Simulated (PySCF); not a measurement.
Isomers of C8H5NO.

All values: PBE0/pcSseg-1 (PySCF) at GFN2-xTB geometries, gas phase, one conformer each.

**Question.** Rank by dipole moment, lowest first.
A. `[N:1]#[C:2][c:3]1[cH:4][cH:5][c:6]([CH:7]=[O:8])[cH:9][cH:10]1` with C5–C6–C7–O8 0°
B. `N#Cc1ccccc(=O)c1`
C. `[N:1]#[C:2][c:3]1[cH:4][cH:5][cH:6][c:7]([CH:8]=[O:9])[cH:10]1` with C6–C7–C8–O9 180°
D. `[N:1]#[C:2][C:3](=[O:4])[c:5]1[cH:6][cH:7][cH:8][cH:9][cH:10]1` with C2–C3–C5–C6 180°
E. `[CH:1]#[C:2][C:3](=[O:4])[c:5]1[cH:6][cH:7][cH:8][cH:9][n:10]1` with C2–C3–C5–C6 180°

**Answer.** A (2.47 D), E (3.54 D), D (4.95 D), B (5.20 D), C (5.56 D).

**Question.** Rank by HOMO energy, lowest first.
A. `[CH:1]#[C:2][C:3](=[O:4])[c:5]1[cH:6][cH:7][cH:8][cH:9][n:10]1` with C2–C3–C5–C6 180°
B. `[N:1]#[C:2][c:3]1[cH:4][cH:5][c:6]([CH:7]=[O:8])[cH:9][cH:10]1` with C5–C6–C7–O8 0°
C. `[N:1]#[C:2][C:3](=[O:4])[c:5]1[cH:6][cH:7][cH:8][cH:9][cH:10]1` with C2–C3–C5–C6 180°

**Answer.** C (-8.23 eV), B (-8.09 eV), A (-7.62 eV).

**Question.** Rank by LUMO energy, highest first.
A. `N#Cc1ccccc(=O)c1`
B. `[N:1]#[C:2][c:3]1[cH:4][cH:5][c:6]([CH:7]=[O:8])[cH:9][cH:10]1` with C5–C6–C7–O8 0°
C. `[N:1]#[C:2][C:3](=[O:4])[c:5]1[cH:6][cH:7][cH:8][cH:9][cH:10]1` with C2–C3–C5–C6 180°
D. `[CH:1]#[C:2][C:3](=[O:4])[c:5]1[cH:6][cH:7][cH:8][cH:9][n:10]1` with C2–C3–C5–C6 180°

**Answer.** D (-2.48 eV), B (-2.83 eV), C (-2.98 eV), A (-3.18 eV).

All values together:

```tsv
SMILES	μ (D)	HOMO (eV)	LUMO (eV)	lowest IAO charge (e)	highest IAO charge (e)	lowest Hirshfeld charge (e)	highest Hirshfeld charge (e)
N#Cc1ccccc(=O)c1	5.20	-7.61	-3.18	-0.446 (O)	+0.328 (C)	-0.255 (O)	+0.126 (C)
N#CC(=O)c1ccccc1	4.95	-8.23	-2.98	-0.369 (O)	+0.344 (C)	-0.195 (O)	+0.171 (C)
N#Cc1ccc(C=O)cc1	2.47	-8.09	-2.83	-0.383 (O)	+0.253 (C)	-0.212 (O)	+0.124 (C)
C#CC(=O)c1ccccn1	3.54	-7.62	-2.48	-0.391 (O)	+0.353 (C)	-0.215 (O)	+0.154 (C)
N#Cc1cccc(C=O)c1	5.56	-8.08	-2.52	-0.382 (O)	+0.254 (C)	-0.212 (O)	+0.124 (C)
```

Conformers: `[N:1]#[C:2][C:3](=[O:4])[c:5]1[cH:6][cH:7][cH:8][cH:9][cH:10]1` with C2–C3–C5–C6 180°; `[N:1]#[C:2][c:3]1[cH:4][cH:5][c:6]([CH:7]=[O:8])[cH:9][cH:10]1` with C5–C6–C7–O8 0°; `[CH:1]#[C:2][C:3](=[O:4])[c:5]1[cH:6][cH:7][cH:8][cH:9][n:10]1` with C2–C3–C5–C6 180°; `[N:1]#[C:2][c:3]1[cH:4][cH:5][cH:6][c:7]([CH:8]=[O:9])[cH:10]1` with C6–C7–C8–O9 180°.

Run times: 5 timed runs behind this (PBE0/pcSseg-1 NMR shielding; inputs of 15 atoms) took 20 to 81 s of wall time each (median 32 s), on one thread of Intel Xeon at 2.7 GHz (where recorded). Some hosts were shared, so the times are rough.
